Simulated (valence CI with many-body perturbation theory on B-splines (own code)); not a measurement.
Values are calculated unless marked as measured or tabulated.
From CI to CI+MBPT in Cm55+

Level of theory: configuration interaction combined with many-body perturbation theory (CI+MBPT): five valence electrons over a frozen Dirac-Fock core [Kr], a basis of 7 s, 7 p, 8 d, 6 f, 4 g, 1 h functions for each j, with the one-electron correlation potential Σ1 (screened to all orders), the two-electron term Σ2, the three-electron term Σ3, Breit, model QED; selected single and double excitations, second order for the rest (own B-spline code, finite nucleus).

No measured spectrum was set against this ion. As an estimate, large intervals hold to a few tenths of a per cent, small ones and those within an open d or f shell to about a per cent. The list stops below the first excitations out of the core. Only levels of the ground parity were solved; by the run's estimate the other parity begins above the list, which can be wrong where configurations are misplaced.

Each rung adds one term. CI alone is the Dirac-Coulomb CI over the frozen core; QED comes last and gives the full result, which names the levels. Energies are above (4d3/2^4 4d5/2) J=5/2 on the same rung, in eV.

Levels are named by their leading jj configuration (3d3/2^4 stands for four electrons in 3d with j = 3/2), which in mixed levels can hold well under half, so a name can repeat and another be missing. Letters in brackets count levels of one name in rising energy.

```tsv
Level	CI alone	Σ1	Σ2	Σ3	Breit	QED	Full
(4d3/2^3 4d5/2^2) J=5/2 [a]	64.12	+0.196	+0.344	+0.121	-1.136	+0.168	63.81
(4d3/2^3 4d5/2^2) J=7/2 [a]	71.08	+0.197	+0.046	-0.011	-1.298	+0.167	70.19
(4d3/2^3 4d5/2^2) J=3/2 [a]	71.73	+0.196	+0.239	-0.049	-1.083	+0.167	71.20
(4d3/2^3 4d5/2^2) J=11/2	73.00	+0.199	-0.181	-0.028	-1.658	+0.167	71.50
(4d3/2^3 4d5/2^2) J=9/2	75.66	+0.199	-0.179	-0.060	-1.454	+0.168	74.34
(4d3/2^3 4d5/2^2) J=5/2 [b]	77.57	+0.199	-0.058	-0.086	-1.295	+0.169	76.50
(4d3/2^3 4d5/2^2) J=7/2 [b]	80.06	+0.199	-0.224	-0.186	-1.323	+0.168	78.70
(4d3/2^3 4d5/2^2) J=1/2	79.93	+0.201	-0.004	-0.130	-1.147	+0.170	79.03
(4d3/2^3 4d5/2^2) J=3/2 [b]	90.03	+0.201	+0.140	-0.275	-1.067	+0.171	89.20
(4d3/2^2 4d5/2^3) J=5/2 [a]	134.03	+0.389	+0.625	+0.068	-2.248	+0.335	133.20
(4d3/2^2 4d5/2^3) J=7/2 [a]	139.86	+0.393	+0.296	-0.018	-2.439	+0.335	138.43
(4d3/2^2 4d5/2^3) J=11/2	141.16	+0.395	+0.084	-0.014	-2.789	+0.335	139.17
(4d3/2^2 4d5/2^3) J=9/2 [a]	141.81	+0.394	+0.164	-0.047	-2.636	+0.335	140.02
(4d3/2^2 4d5/2^3) J=1/2 [a]	143.56	+0.393	+0.344	-0.084	-2.203	+0.335	142.35
(4d3/2^2 4d5/2^3) J=13/2	145.08	+0.397	-0.154	-0.079	-3.075	+0.335	142.50
(4d3/2^2 4d5/2^3) J=3/2 [a]	144.38	+0.391	+0.740	-0.132	-2.237	+0.335	143.48
(4d3/2^2 4d5/2^3) J=5/2 [b]	145.44	+0.393	+0.263	-0.129	-2.407	+0.335	143.90
(4d3/2^2 4d5/2^3) J=9/2 [b]	148.96	+0.393	+0.370	-0.162	-2.575	+0.336	147.32
(4d3/2^2 4d5/2^3) J=7/2 [b]	150.58	+0.395	-0.001	-0.216	-2.616	+0.336	148.48
```

The middle columns are the shifts that each term adds.

Question: How does the ionisation energy move along the ladder, and which term matters most?

Answer: CI alone 3356.7, + Σ1 3359.6, + Σ2 3363.5, + Σ3 3363.5, + Breit 3361.6, + QED 3361.6 eV. The largest step is Σ2, 3.9 eV. NIST lists 3360 ± 5 eV (theoretical).

Timing: the run behind this took 5.8 min on one thread of Intel Xeon Platinum 8259CL (Skylake/Cascade Lake). The host was shared with other jobs, which can slow a run.
